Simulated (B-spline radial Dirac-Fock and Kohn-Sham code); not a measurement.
Compton profile of Mt⁹⁴⁺

System: meitnerium as Mt⁹⁴⁺, configuration 1s2 2s2 2p6 3s2 3p3 (predicted ground configuration).

The computed values come from a radial finite-basis atomic code: the impulse approximation on Dirac-Fock orbitals of the configuration average with a finite nucleus. pz is in atomic units of momentum; subshell profiles are per electron, for a selection of subshells; open shells are spread over both j values by their weights.

```
 pz   J total  J 1s1/2   J 2s1/2   J 2p3/2   J 3p3/2
  0    0.2799  0.00549    0.0200    0.0123    0.0276
0.9    0.2792  0.00549    0.0199    0.0123    0.0276
1.3    0.2786  0.00549    0.0199    0.0123    0.0276
1.9    0.2771  0.00549    0.0198    0.0123    0.0275
2.7    0.2743  0.00549    0.0197    0.0123    0.0275
3.9    0.2684  0.00548    0.0194    0.0123    0.0274
5.7    0.2561  0.00546    0.0189    0.0123    0.0269
8.2    0.2335  0.00543    0.0178    0.0122    0.0251
 12    0.1934  0.00537    0.0157    0.0120    0.0199
 17    0.1451  0.00524    0.0123    0.0114    0.0111
 25   0.09717  0.00497   0.00730   0.00964   0.00295
 35   0.06510  0.00454   0.00310   0.00668   0.00153
 51   0.03349  0.00375  0.000755   0.00296   0.00116
 74   0.01431  0.00266  0.000455  0.000799  0.000363
110  0.005537  0.00146  0.000365  0.000122  5.36e-05
```

J(0) = 0.2799. The 3s1/2 subshell gives the largest part, 29 %.

Mean momentum ⟨p⟩ by subshell (a.u.): 1s1/2 163, 2s1/2 58.2, 2p1/2 73.9, 2p3/2 51.3, 3s1/2 29.5, 3p1/2 34.7, 3p3/2 28.2.
